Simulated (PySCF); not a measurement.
Intended: H3Si2, charge +1, singlet, at a GFN2-xTB geometry (a state made from the parent by changing its charge), MP2/STO-3G run with PySCF.

The PySCF input:
```python
from pyscf import gto, scf, mp

mol = gto.M(
    atom='''
Si    1.08973843   -0.57099265
Si   -0.96008937    0.45684283   -0.11017245
H     1.98893461    0.44226541   -0.48189672
H    -1.79656936    1.60018563   -0.54775697
H    -2.00745197   -0.44435350    0.39592494
''',
    basis='sto-3g',
    charge=1,
    spin=0,
    verbose=3,
)

mf = scf.RHF(mol)
mf.kernel()

pt = mp.MP2(mf)
pt.kernel()
print('E(MP2) = %.10f' % pt.e_tot)
mf.analyze()
```

The log (banner, timings and long lists left out):

```
Traceback (most recent call last):
  File "input.py", line 3, in <module>
  File "site-packages/pyscf/gto/mole.py", line 119, in M
  File "site-packages/pyscf/gto/mole.py", line 2558, in build
  File "site-packages/pyscf/gto/mole.py", line 392, in format_atom
  File "site-packages/pyscf/gto/mole.py", line 4028, in from_zmatrix
ValueError: Zmatrix format error at L1 Si   -0.96008937    0.45684283   -0.11017245
```

Q: Why isn't this the intended calculation, and what should change?

A: The z coordinate of atom 1 was lost. The run stops with an error: `ValueError: Zmatrix format error at L1 Si   -0.96008937    0.45684283   -0.11017245`. Mend: give three coordinates.
```diff
     atom='''
-Si    1.08973843   -0.57099265
-Si   -0.96008937    0.45684283   -0.11017245
-H     1.98893461    0.44226541   -0.48189672
-H    -1.79656936    1.60018563   -0.54775697
-H    -2.00745197   -0.44435350    0.39592494
+Si    1.089738   -0.570993    0.155439
+Si   -0.960089    0.456843   -0.110172
+H     1.988935    0.442265   -0.481897
+H    -1.796569    1.600186   -0.547757
+H    -2.007452   -0.444354    0.395925
 ''',
```
The mended run converges to -572.73015 Eh.
